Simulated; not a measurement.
System: C3H9BO (charge 0, singlet). SMILES: COB(C)C
Structure (B3LYP-D3(BJ)/def2-TZVP minimum search):
```xyz
14

C      1.7105    -0.9616    -0.0297
O      0.9222     0.1514     0.3700
B     -0.3942     0.2818     0.0415
C     -1.1348    -0.8163    -0.8191
C     -1.1212     1.5735     0.5636
H      1.3128    -1.8943     0.3768
H      1.7565    -1.0442    -1.1180
H      2.7167    -0.8077     0.3567
H     -2.1815    -0.5736    -1.0038
H     -1.1018    -1.7949    -0.3275
H     -0.6486    -0.9554    -1.7909
H     -1.9841     1.3027     1.1819
H     -1.5321     2.1455    -0.2755
H     -0.4715     2.2292     1.1442
```

Property: vertical triplet-singlet gap (E(triplet) - E(singlet); each state is the SCF solution reached for its spin), in kJ/mol. Valence correlation only, unless marked. Open shells are spin-unrestricted. Spin-orbit coupling is left out. Non-relativistic. CBS marks a two-point X^-3 extrapolation of the correlation energy; Hartree-Fock from the larger set.

```
level                                program  vertical triplet-singlet gap (kJ/mol)
-----------------------------------  -------  -------------------------------------
HF/aug-cc-pVDZ                       unnamed                                  688.3
HF/aug-cc-pVTZ                       unnamed                                  666.3
HF/aug-cc-pVQZ                       unnamed                                  665.7
SVWN5/def2-TZVPD                     unnamed                                  581.5
PBE/def2-TZVPD                       unnamed                                  572.8
r2SCAN/def2-TZVPD                    unnamed                                  587.1
PBE0/def2-TZVPD                      unnamed                                  610.7
BHLYP/def2-TZVPD                     unnamed                                  655.3
CAM-B3LYP/def2-TZVPD                 unnamed                                  635.9
wB97M-V/def2-TZVPD                   unnamed                                  650.4
B2PLYP/def2-TZVPD                    unnamed                                  636.0
RI-MP2/aug-cc-pVTZ                   unnamed                                  782.2
RI-MP2/CBS(aug-cc-pVTZ,aug-cc-pVQZ)  unnamed                                  789.1
SCS-MP2/aug-cc-pVDZ                  unnamed                                  682.7
```
